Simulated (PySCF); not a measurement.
# From a computed spectrum to the compound

A species of 5 atoms with charge 0 has these harmonic modes (PBE0, small Gaussian bases with core potentials, PySCF 2.14.0):

| cm⁻¹ | km/mol | symmetry |
| --- | --- | --- |
| 25 | 26.1 | a1 |
| 90 | 4.6 | b2 |
| 91 | 12.8 | b1 |
| 106 | 0.0 | a2 |
| 111 | 9.2 | a1 |
| 313 | 18.6 | a1 |
| 314 | 124.9 | b2 |
| 2272 | 45.9 | b2 |
| 2272 | 3.6 | a1 |

(1) Which species is it, and in which structure?

Answers

(1) Dy(CN)2 (singlet in the valence; each metal's 4f electrons, 10 of them, lie in its core potential, out of spins and levels):
```xyz
5

Dy    0.0000    0.0000   -0.2253
C     2.3543    0.0000    0.6044
N     3.5052    0.0000    0.8009
C    -2.3543    0.0000    0.6044
N    -3.5052    0.0000    0.8009
```
Ideal gas at 298.15 K and 1 bar: S = 393.5 J/(mol K), Cp = 88.0 J/(mol K), H − H(0 K) = 22.1 kJ/mol (rigid rotor, harmonic modes, spin degeneracy alone, that of the 4f electrons in the core included; the modes under 60 cm⁻¹ make these uncertain). An lcecp potential fixes the number of 4f electrons, so in runs with it no electron can move into or out of that shell; real Dy(II) is rare or takes another configuration.
 This is one of several that fit.

Run time: the PySCF run behind this (5 atoms in its input) took 27 s (wall time) on 2 threads of Arm Neoverse V2. The host was shared, so the time is rough.
